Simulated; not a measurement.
Values are calculated unless marked as measured or tabulated.
Task: Neutral francium, [Rn] 7s1. Level of theory: non-relativistic Kohn-Sham, LDA (Slater exchange, Perdew-Wang correlation), spin-polarised, spherical densities, point nucleus (a radial shooting solver on a logarithmic mesh with Libxc functionals). Every spin shell is full or empty, so the densities are truly spherical. Functionals are evaluated on that one density, not self-consistently. Rank these orbital-free kinetic functionals by their error against the exact value of the orbitals, and give that value: Thomas-Fermi, von Weizsacker, TF + vW, TF + vW/5, Perdew 92, Thakkar, Pearson, LKT, PG1, DePristo-Kress.

Result: Exact: 22463.6 hartree. From best to worst, with 100 (|E| - |E exact|)/|E exact| (equal figures are ties): DePristo-Kress -0.19, Perdew 92 -0.65, Thakkar -0.79, Pearson -0.80, TF + vW/5 +2.40, Thomas-Fermi -4.48, PG1 +12.00, LKT +15.41, TF + vW +29.91, von Weizsacker -65.61.

Time and hardware: the calculation behind this took 0.43 s of wall time on one thread (processor not recorded).
